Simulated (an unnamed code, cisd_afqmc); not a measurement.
Reaction: GeHCl3 (trichlorogermane, SMILES [Cl][GeH]([Cl])[Cl]) → GeCl3 (SMILES [Cl][Ge]([Cl])[Cl], doublet) + H (doublet) (the Ge-H bond breaks)
Each species at its own B3LYP-D3(BJ)/def2-TZVP minimum (unnamed code).

Property: bond dissociation energy (enthalpy at 298 K, B3LYP-D3(BJ) rigid-rotor harmonic-oscillator terms), in kJ/mol. Radicals and triplets start from unrestricted determinants; spin-orbit coupling is neglected. Cores are frozen in correlated methods (noble-gas shells, and filled d and f shells in the p block). No relativity. The Monte Carlo rows (phaseless AFQMC, CISD trial, step 0.005/hartree) carry one-sigma bars that omit the constraint's bias. Outlying blocks are dropped, and bars are widened where a walk drifts. Over all cases where full CI ran beside it in this data, AFQMC minus full CI had a median of +0.1 mEh and passed +0.4 mEh in a tenth of the cases. CBS(X,Y): correlation extrapolated as X^-3, Hartree-Fock from the larger set. A bracket is a step between two methods taken in the basis named. For partners of very few electrons the exact lower level stands in for a higher one.

CCSD(T)/CBS(def2-TZVPP,def2-QZVPP) + [AFQMC/CISD - CCSD(T)]/def2-TZVPP (unnamed code + cisd_afqmc) gives 343.5 ± 1.5 kJ/mol.

Problem. How far off this value is PBE/def2-TZVPD (unnamed code), in which direction, and which of these levels come nearer: r2SCAN/def2-TZVPD, B3LYP/def2-TZVPD, wB97M-V/def2-TZVPD, CCSD(T)/CBS(def2-TZVPP,def2-QZVPP)?

Solution. PBE gives 304.4 kJ/mol, 39.1 kJ/mol below it. Differences of the others: r2SCAN/def2-TZVPD (unnamed code) -24.0; B3LYP/def2-TZVPD (unnamed code) -25.5; wB97M-V/def2-TZVPD (unnamed code) -9.5; CCSD(T)/CBS(def2-TZVPP,def2-QZVPP) (unnamed code) 1.4 kJ/mol. Nearer than PBE: r2SCAN/def2-TZVPD, B3LYP/def2-TZVPD, wB97M-V/def2-TZVPD, CCSD(T)/CBS(def2-TZVPP,def2-QZVPP).
